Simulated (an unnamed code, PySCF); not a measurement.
This unnamed-code input computes a CAM-B3LYP/def2-TZVPD energy:

Unnamed-code input:
```yaml
crystal:
  periodic: [false, false, false]
  atoms:
    - {symbol: B, position_ang: [0.87904249, 0.00241019, 0.00169960]}
    - {symbol: B, position_ang: [-0.87904249, -0.00241019, -0.00169960]}
    - {symbol: H, position_ang: [-0.00266327, 0.97413916, -0.00396112]}
    - {symbol: H, position_ang: [1.45447647, 0.00820186, 1.03912348]}
    - {symbol: H, position_ang: [1.45850688, -0.00021494, -1.03349131]}
    - {symbol: H, position_ang: [0.00266327, -0.97413916, 0.00396112]}
    - {symbol: H, position_ang: [-1.45850688, 0.00021494, 1.03349131]}
    - {symbol: H, position_ang: [-1.45447647, -0.00820186, -1.03912348]}
basis:
  gaussian:
    orbitals: def2-TZVPD
hamiltonian:
  xc: {name: CAM-B3LYP}
output: {forces: true}
```

**Question.** Write an input for the same energy in PySCF and say what it gives.

**Answer.** 
```python
from pyscf import gto, scf, dft

mol = gto.M(
    atom='''
    B     0.87904249    0.00241019    0.00169960
    B    -0.87904249   -0.00241019   -0.00169960
    H    -0.00266327    0.97413916   -0.00396112
    H     1.45447647    0.00820186    1.03912348
    H     1.45850688   -0.00021494   -1.03349131
    H     0.00266327   -0.97413916    0.00396112
    H    -1.45850688    0.00021494    1.03349131
    H    -1.45447647   -0.00820186   -1.03912348
    ''',
    basis='def2-tzvpd',
    charge=0,
    spin=0,
    verbose=4,
)

mf = dft.RKS(mol, xc='camb3lyp').density_fit(auxbasis='def2-universal-jkfit')
mf.grids.level = 3
mf.conv_tol = 1e-9
mf.max_cycle = 100
mf.max_memory = 1500
mf.kernel()
if not mf.converged:
    mf = mf.newton()
    mf.kernel(mf.make_rdm1())
mf.analyze()
```
It gives -53.25023 Eh, and the unnamed code -53.25017 Eh, a difference of 0.06 mEh, from the treatment of integrals and grids.
